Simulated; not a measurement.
Problem. Calculated with a radial shooting solver on a logarithmic mesh with Libxc functionals: scalar-relativistic Kohn-Sham, LDA (Slater exchange, Perdew-Wang correlation), spin-polarised, spherical densities, finite nucleus; open shells are filled with parallel spins first (spin-orbit coupling, left out, can overturn this in heavy ions); Fermi nuclear charge, rms radius of each element as measured or else 0.836 A^(1/3) + 0.57 fm. Response by self-consistent Sternheimer equations with the Hartree and adiabatic LDA kernel, the relativistic mass of each level held fixed and spin-orbit coupling left out. For heavy and open-shell atoms this level of theory can miss by tens of per cent. Estimate the static dipole polarisabilities of Cf+ ([Rn] 5f10 7s1) and Cu ([Ar] 3d10 4s1) and the C6 coefficients of the three pairs.

Solution. alpha = 49.11 and 39.11 bohr^3; C6 = 438.5 (Cf+-Cf+), 329.1 (Cf+-Cu), 249.7 (Cu-Cu) hartree bohr^6.

Cost: of two timed runs behind this, the shorter needed 0.7 s of wall time and the longer 2.1 s, on one thread (processor not recorded).
